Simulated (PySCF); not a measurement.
PySCF input:

```python
from pyscf import gto, scf, dft

mol = gto.M(
    atom='''
    Cs   -0.00000000   -0.00000000   -0.73608574
    Cl    0.00000000    0.00000000    2.38145385
    ''',
    basis='def2-tzvpd',
    ecp='def2-tzvp',
    charge=-1,
    spin=1,
    symmetry='C2v',
    verbose=4,
)

mf = dft.UKS(mol, xc='pw6b95').density_fit(auxbasis='def2-universal-jkfit')
mf.grids.level = 3
mf.conv_tol = 1e-9
mf.max_cycle = 100
mf.max_memory = 1500
mf.kernel()
if not mf.converged:
    mf = mf.newton()
    mf.kernel(mf.make_rdm1())
mf.analyze()
```

Question: What final total energy does it print?

Answer: -480.81113 Eh (PW6B95/def2-TZVPD).
